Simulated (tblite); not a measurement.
Species: C₃H₈Ge₂N₂O₂.
SMILES with atom numbers: `[CH3:1][N:2]([CH:3]=[O:4])[Ge@@H:5]([C:6]#[N:7])[O:8][GeH3:9]` (hydrogens: H10, H11, H12 on C1; H13 on C3; H14 on Ge5; H15, H16, H17 on Ge9)

Computed with GFN2-xTB (tblite), gas phase: L-BFGS steps from a force-field or distance-geometry start until the largest atomic force falls under 0.01 eV/Å.

At the end of the run (lengths in Å): N2–C3 1.323, Ge5–O8 1.710, Ge5–H14 1.504, Ge9–H16 1.497, N2–Ge5 1.908, Ge9–H15 1.488, Ge5–C6 1.936, Ge5–O8–Ge9 130.2°, C1–N2–Ge5 129.5°, C3–N2–Ge5 107.2°, N2–Ge5–C6 101.6°, C1–N2–C3–O4 -179°, C1–N2–Ge5–C6 0°, N2–Ge5–O8–Ge9 60°, H15–Ge9–O8–Ge5 48°, H14–Ge5–O8–Ge9 -67°.

Task: These geometries were met on the way; a selection of coordinates is given. Order them by energy above the end point, lowest first.
A. N2–C3 1.325, Ge5–O8 1.740, Ge5–H14 1.510, Ge9–H16 1.500, N2–Ge5 1.899, Ge9–H15 1.494, Ge5–C6 1.936, Ge5–O8–Ge9 138.1°, C1–N2–Ge5 131.9°, C3–N2–Ge5 104.1°, N2–Ge5–C6 99.7°, C1–N2–C3–O4 -177°, C1–N2–Ge5–C6 -4°, N2–Ge5–O8–Ge9 -142°, H15–Ge9–O8–Ge5 -159°, H14–Ge5–O8–Ge9 85°
B. N2–C3 1.344, Ge5–O8 1.753, Ge5–H14 1.507, Ge9–H16 1.527, N2–Ge5 1.882, Ge9–H15 1.513, Ge5–C6 1.967, Ge5–O8–Ge9 114.5°, C1–N2–Ge5 119.4°, C3–N2–Ge5 115.3°, N2–Ge5–C6 109.2°, C1–N2–C3–O4 179°, C1–N2–Ge5–C6 1°, N2–Ge5–O8–Ge9 -159°, H15–Ge9–O8–Ge5 -156°, H14–Ge5–O8–Ge9 79°
C. N2–C3 1.434, Ge5–O8 1.794, Ge5–H14 1.575, Ge9–H16 1.561, N2–Ge5 1.848, Ge9–H15 1.548, Ge5–C6 1.882, Ge5–O8–Ge9 111.2°, C1–N2–Ge5 118.0°, C3–N2–Ge5 118.3°, N2–Ge5–C6 112.1°, C1–N2–C3–O4 180°, C1–N2–Ge5–C6 -1°, N2–Ge5–O8–Ge9 -161°, H15–Ge9–O8–Ge5 -159°, H14–Ge5–O8–Ge9 83°
D. N2–C3 1.332, Ge5–O8 1.718, Ge5–H14 1.498, Ge9–H16 1.504, N2–Ge5 1.897, Ge9–H15 1.498, Ge5–C6 1.938, Ge5–O8–Ge9 150.0°, C1–N2–Ge5 128.1°, C3–N2–Ge5 109.0°, N2–Ge5–C6 101.0°, C1–N2–C3–O4 -176°, C1–N2–Ge5–C6 -22°, N2–Ge5–O8–Ge9 25°, H15–Ge9–O8–Ge5 30°, H14–Ge5–O8–Ge9 -109°
E. N2–C3 1.334, Ge5–O8 1.735, Ge5–H14 1.500, Ge9–H16 1.475, N2–Ge5 1.878, Ge9–H15 1.481, Ge5–C6 1.982, Ge5–O8–Ge9 120.0°, C1–N2–Ge5 124.1°, C3–N2–Ge5 110.8°, N2–Ge5–C6 104.8°, C1–N2–C3–O4 178°, C1–N2–Ge5–C6 2°, N2–Ge5–O8–Ge9 -156°, H15–Ge9–O8–Ge5 -153°, H14–Ge5–O8–Ge9 73°

Result: D (0.175 eV), A (0.284 eV), E (0.464 eV), B (0.757 eV), C (1.218 eV).

```tsv
step	E above end (eV)	rms distance from the end, all atoms (Å)	largest force (eV/Å)	rms shift of all bonds from the end (Å)
93	0.175	0.770	0.113	0.013
38	0.284	1.143	0.342	0.012
8	0.464	1.301	0.368	0.019
3	0.757	1.318	3.537	0.024
0	1.218	1.326	4.241	0.053
```

Rows stand in the order of the answer.

Time and hardware: the GFN2-xTB geometry optimisation behind this (17 atoms in its input) took 8.5 s of wall time on one thread of AMD EPYC, with a peak memory of 0.18 GiB. The host was shared with other jobs.
